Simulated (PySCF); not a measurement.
Ionisation energy of Po⁺ by level of theory

Po⁺ [Xe] 4f14 5d10 6s2 6p3 (4S) → Po²⁺ [Xe] 4f14 5d10 6s2 6p2 (3P), as a difference of total energies. Computed with PySCF 2.14 in x2c-QZVPPall (16s10p9d6f1g, 142 functions), with the spin-free X2C one-electron Hamiltonian (Gaussian nucleus). Correlated levels: valence: [Xe] 4f14 5d10 frozen; valence and next inner shell: [Kr] 4d10 4f14 frozen. The calculations carry no spin-orbit coupling.

| method | ionisation energy (eV) |
| --- | --- |
| UHF | 17.486 |
| LDA | 18.060 |
| PBE | 17.844 |
| PBE0 | 17.949 |
| r2SCAN | 18.075 |
| ROHF | 17.496 |
| MP2 (valence) | 17.872 |
| SCS-MP2 (valence) | 17.760 |
| MP2 (valence and next inner shell) | 18.112 |
| SCS-MP2 (valence and next inner shell) | 17.921 |

Problem. How much does correlation contribute at MP2 (valence and next inner shell)?

Solution. 18.112 − (17.486) = 0.626 eV, measured against UHF.

Spin-orbit coupling is strong in these open shells (close to jj coupling). The scalar numbers leave it out and a first-order estimate fails, so it can dominate the gap to the real levels.

For comparison: 19.3 ± 1.7 eV (semi-empirical (NIST evaluation); NIST Atomic Spectra Database, ionization energies).
